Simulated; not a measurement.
Reactions of CH5BClN, SMILES `CB(N)Cl`.

Program: an electronic-structure code. Geometries: PBE0-D4/def2-TZVP. ΔE: electronic, gas phase. CCSD(T)/CBS is the MP2 limit (def2-TZVPP, def2-QZVPP) plus CCSD(T) − MP2 in def2-TZVPP, frozen cores. This one scheme is used for every species. Functionals use def2-TZVPP. B3LYP here is the variant with VWN-RPA as its local correlation; programs differ in this. No spin–orbit coupling; open shells (•) take unrestricted orbitals. For Ge, Se outer-core shells are correlated without core-valence functions, which leaves a few kJ/mol of doubt a bond. Scalar relativity is left out up to krypton. Each species was taken in one conformer, which may not be the lowest.

```json
{"reaction": "`CB(N)Cl` → `N[B]Cl`• + `[CH3]`•", "ωB97M-V (kJ/mol)": "471", "r2SCAN-D4 (kJ/mol)": "428", "B2PLYP (kJ/mol)": "446", "B3LYP-D4 (kJ/mol)": "444"}
{"reaction": "`CB(N)Cl` + CH₃SH → `CSB(C)N` + HCl", "ωB97M-V (kJ/mol)": "31", "r2SCAN-D4 (kJ/mol)": "28", "B2PLYP (kJ/mol)": "33", "B3LYP-D4 (kJ/mol)": "29"}
{"reaction": "`CB(N)Cl` + NH₃ → `CB(N)N` + HCl", "ωB97M-V (kJ/mol)": "9", "r2SCAN-D4 (kJ/mol)": "11", "B2PLYP (kJ/mol)": "8", "B3LYP-D4 (kJ/mol)": "7"}
{"reaction": "`CB(N)Cl` → `NBCl` + `[CH2]` (triplet)", "ωB97M-V (kJ/mol)": "487", "r2SCAN-D4 (kJ/mol)": "463", "B2PLYP (kJ/mol)": "472", "B3LYP-D4 (kJ/mol)": "475"}
{"reaction": "`CB(N)Cl` + CH₄ → `CB(C)Cl` + NH₃", "ωB97M-V (kJ/mol)": "127", "r2SCAN-D4 (kJ/mol)": "128", "B2PLYP (kJ/mol)": "130", "B3LYP-D4 (kJ/mol)": "130"}
{"reaction": "`CB(N)Cl` → `CNBCl`", "ωB97M-V (kJ/mol)": "80", "r2SCAN-D4 (kJ/mol)": "82", "B2PLYP (kJ/mol)": "76", "B3LYP-D4 (kJ/mol)": "76"}
{"reaction": "`CB(N)Cl` + H₂O → `NB(O)Cl` + CH₄", "ωB97M-V (kJ/mol)": "-116", "r2SCAN-D4 (kJ/mol)": "-119", "B2PLYP (kJ/mol)": "-119", "B3LYP-D4 (kJ/mol)": "-118"}
{"reaction": "`CB(N)Cl` + H₂Se → `CB(Cl)[SeH]` + NH₃", "ωB97M-V (kJ/mol)": "63", "r2SCAN-D4 (kJ/mol)": "57", "B2PLYP (kJ/mol)": "61", "B3LYP-D4 (kJ/mol)": "62"}
{"reaction": "`CB(N)Cl` + `[OH][GeH3]` → `NB(Cl)[O][GeH3]` + CH₄", "ωB97M-V (kJ/mol)": "-112", "r2SCAN-D4 (kJ/mol)": "-113", "B2PLYP (kJ/mol)": "-114", "B3LYP-D4 (kJ/mol)": "-117"}
{"reaction": "`CB(N)Cl` + `[CH2]1[NH][GeH2]1` → `C[N]1[CH2][GeH2]1` + `NBCl`", "ωB97M-V (kJ/mol)": "76", "r2SCAN-D4 (kJ/mol)": "77", "B2PLYP (kJ/mol)": "72", "B3LYP-D4 (kJ/mol)": "71"}
```

(1) Give the CCSD(T)/CBS values in the same order. (Estimate.)

Largest T1 diagnostic: 0.014, for `N[B]Cl`•.

## Answers

(1) The program gave: 463, 27, 9, 483, 125, 78, -110, 53, -112, 74 kJ/mol.

Wall times of runs on species here (2 to 13 atoms): PBE0-D4/def2-TZVPP single point (21 runs), 0.2 to 3.3 s each on 2 to 4 threads; r2SCAN-D4/def2-TZVPP single point (21 runs), 0.45 to 6.5 s each on 2 to 4 threads; wB97M-V/def2-TZVPP single point (21 runs), 0.55 to 14 s each on 2 to 4 threads; CCSD(T)/def2-QZVPP single point (10 runs), 0.95 to 29 s each on 2 to 4 threads, plus one NVIDIA H100 GPU for one of the runs; PBE0-D4/def2-TZVP relaxation (21 runs), 0.65 to 66 s each on 2 to 4 threads; PBE0-D4/def2-TZVP vibrational analysis (19 runs), 0.8 s to 2.3 min each on 2 to 4 threads. They ran on various AMD EPYC, Arm Neoverse and Intel Xeon processors (where recorded). Some hosts and some GPUs were shared, and the program was a development build.
